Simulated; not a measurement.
All-electron atom: Ne in [Ne].

Method: scalar-relativistic Kohn-Sham, TASK exchange with Perdew-Wang LDA correlation, spin-polarised, spherical densities, finite nucleus; meta-GGA in the generalised Kohn-Sham scheme; Fermi nuclear charge, rms radius 3.0055 fm; computed with a radial shooting solver on a logarithmic mesh with Libxc functionals.

Energy parts (Ry):
total: -258.26740
kinetic: 257.82343
electron-nucleus: -623.36634
Hartree: 132.37119
exchange-correlation: -25.09569

Orbitals (lengths in bohr, moments of r in powers of bohr; r(90%) holds 90 % of the orbital's charge):
[
 {"orbital": "1s", "occ.": "2", "eigenvalue (Ry)": "-61.67021", "r(90%)": "0.283"},
 {"orbital": "2s", "occ.": "2", "eigenvalue (Ry)": "-2.89077", "r(90%)": "1.46"},
 {"orbital": "2p", "occ.": "6", "eigenvalue (Ry)": "-1.06241", "r(90%)": "1.69"}
]

The highest occupied level is 2p at -14.455 eV. The electron density at the nucleus is 647 e/bohr^3 (large components only).

The calculation behind this needed 1.1 s of wall time on one thread of Arm Neoverse N1. The host was shared with other jobs, which can slow a run.
